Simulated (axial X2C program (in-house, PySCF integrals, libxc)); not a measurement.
**DsN with a deliberately poor setting**

Computed with an axial X2C code built on PySCF integrals.

Input file and command:
```json
{"zs": [110, 7], "q": 0, "bas": ["dyall-v2z", "dyall-v2z"], "levels": ["PBE0", "HF", "LDA", "B3LYP"], "cc": false, "r0": 1.76, "npts": 10, "nst": 2, "ntry": 6, "opt": {"pick": 1}}
```
```bash
python so2c_b.py task.json out
```

Keys: zs atomic numbers; q charge; bas basis sets; levels methods; cc coupled cluster on or off; r0 starting distance in Å; npts points on the curve; nst determinants followed; ntry starts of the search; pick rank of the determinant followed. HF also brings MP2.

One numerical setting was spoiled on purpose. Which, and what came out?

An excited determinant was followed. States: spin-free M_S = 3/2, Λ = 2; 2c Ω = 5/2. The apparent results, which are not to be taken for properties of DsN:

| Hamiltonian | level | points converged | Re (Å) | ωe (cm⁻¹) | De (eV) | curve-fit residual (μEh) |
| --- | --- | --- | --- | --- | --- | --- |
| spin-free | PBE0 | 10 of 10 | 1.820 | 844 | 2.80 | 0.069 |
| spin-free | HF | 10 of 10 | 1.887 | 671 | -0.35 | 4.6 |
| spin-free | MP2 | 10 of 10 | 1.791 | 884 | 2.12 | 25 |
| spin-free | LDA | 10 of 10 | 1.807 | 880 | 4.39 | 0.11 |
| spin-free | B3LYP | 10 of 10 | 1.838 | 816 | 2.79 | 0.11 |
| 2c | PBE0 | 9 of 10 | 1.730 | 1062 | 3.16 | 5.8 |
| 2c | HF | 10 of 10 | 1.857 | 521 | -0.24 | 1.8 |
| 2c | MP2 | 10 of 10 | 1.616 | 1971 | 2.29 | 180 |
| 2c | LDA | 10 of 10 | 1.739 | 1042 | 4.91 | 0.13 |
| 2c | B3LYP | 10 of 10 | 1.746 | 1024 | 3.14 | 0.11 |

Time and hardware: 11 timed runs behind this (inputs of 2 atoms) took 2.8 to 61 s of wall time each (median 8 s), on one thread of Arm Neoverse V1. The hosts were shared, so the times are rough.
